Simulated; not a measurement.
Ionisation ladder of silver, from Ag XLV to Ag XLVII. Each ion is in the ground configuration listed by NIST, and IE = E(next ion) - E(this ion), with E = 0 for the bare nucleus. All-electron calculation, non-relativistic Kohn-Sham, PBE, spin-polarised, spherical densities, point nucleus; open shells are filled with parallel spins first (spin-orbit coupling, left out, can overturn this in heavy ions); relativity is left out, which matters for an element this heavy. Program: a radial shooting solver on a logarithmic mesh with Libxc functionals.

| species | configuration | E (hartree) | IE, Delta-SCF (eV) | <r> HOMO (bohr) | IE, NIST (eV) | kind | error (eV) |
|---|---|---|---|---|---|---|---|
| Ag XLV | [He] 2s1 | -2436.99834 | 7015.5 | 0.131 | 7271.3 | theory | -255.8 |
| Ag XLVI | [He] | -2179.18199 | 29252 | 0.0322 | 30097.3 | theory | -845.5 |
| Ag XLVII | 1s1 | -1104.19850 | 30047 | 0.0319 | 30965.8 | theory | -919.0 |

Reference values: NIST Atomic Spectra Database (exp. = measured, semi-emp. = semi-empirical, theory = theoretical value adopted there). The ionisation energy per charge of the ion left behind rises most, in proportion, at Ag XLVI ([He]), from 155.90 to 635.91 eV. Relativity is left out here, which matters for elements this heavy.

Run times: 3 timed runs behind this took 0.03 to 0.04 s of wall time each, on one thread (processor not recorded).
